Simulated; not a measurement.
Question: All-electron atom: the roentgenium ion Rg3+ in [Rn] 5f14 6d6 7s1 7p1 (not the ground configuration). Method: scalar-relativistic Kohn-Sham, BLYP, spin-polarised, spherical densities, finite nucleus; open shells are filled with parallel spins first (spin-orbit coupling, left out, can overturn this in heavy ions); Fermi nuclear charge, rms radius 6.05 fm (estimated from 0.836 A^(1/3) + 0.57 fm); computed with a radial shooting solver on a logarithmic mesh with Libxc functionals. Some entries of the table are withheld. Estimate them.

| orbital | occ. | eigenvalue (eV) | <r^2> (bohr^2) |
|---|---|---|---|
| 1s up | 1 | -187534.2 | 0.0001453 |
| 1s down | 1 | -187534.1 | 0.0001453 |
| 2s up | 1 | -38031.28 | 0.002114 |
| 2s down | 1 | -38031.09 | 0.002114 |
| 2p up | 3 | -28776.42 | 0.002181 |
| 2p down | 3 | -28776.24 | 0.002181 |
| 3s up | 1 | -10189.33 | 0.01374 |
| 3s down | 1 | -10189.24 | 0.01374 |
| 3p up | 3 | -7716.892 | 0.01639 |
| 3p down | 3 | -7716.801 | 0.01639 |
| 3d up | 5 | -6184.653 | 0.01399 |
| 3d down | 5 | -6184.511 | 0.01399 |
| 4s up | 1 | -2916.839 | 0.06144 |
| 4s down | 1 | -2916.664 | 0.06144 |
| 4p up | 3 | -2116.559 | 0.07745 |
| 4p down | 3 | -2116.399 | 0.07744 |
| 4d up | 5 | -1533.488 | 0.08356 |
| 4d down | 5 | -1533.302 | 0.08355 |
| 4f up | 7 | -987.8681 | 0.07577 |
| 4f down | 7 | -987.6891 | 0.07576 |
| 5s up | 1 | -773.6895 | 0.2379 |
| 5s down | 1 | -773.2976 | 0.2379 |
| 5p up | 3 | -508.1275 | 0.3187 |
| 5p down | 3 | -507.7721 | 0.3187 |
| 5d up | 5 | -297.0039 | 0.4113 |
| 5d down | 5 | -296.6344 | 0.4108 |
| 6s up | 1 | -166.7625 | 1.003 |
| 6s down | 1 | -165.4307 | 0.9935 |
| 5f up | 7 | -103.8249 | 0.6192 |
| 5f down | 7 | -103.1762 | 0.6127 |
| 6p up | 3 | -96.4803 | (1) |
| 6p down | 3 | -94.1688 | (2) |
| 6d up | 5 | (3) | 2.912 |
| 7s up | 1 | -40.4839 | 5.068 |
| 6d down | 1 | (4) | 2.936 |
| 7s down | 0 | -37.7681 | 5.254 |
| 7p up | 1 | -25.7813 | (5) |
| 7p down | 0 | -24.0018 | (6) |

Answer: 
(1) 6p up <r^2> (bohr^2): 1.560
(2) 6p down <r^2> (bohr^2): 1.540
(3) 6d up eigenvalue (eV): -43.4944
(4) 6d down eigenvalue (eV): -40.4790
(5) 7p up <r^2> (bohr^2): 8.646
(6) 7p down <r^2> (bohr^2): 9.225

Cost: the calculation behind this took 0.31 s of wall time on one thread (processor not recorded).
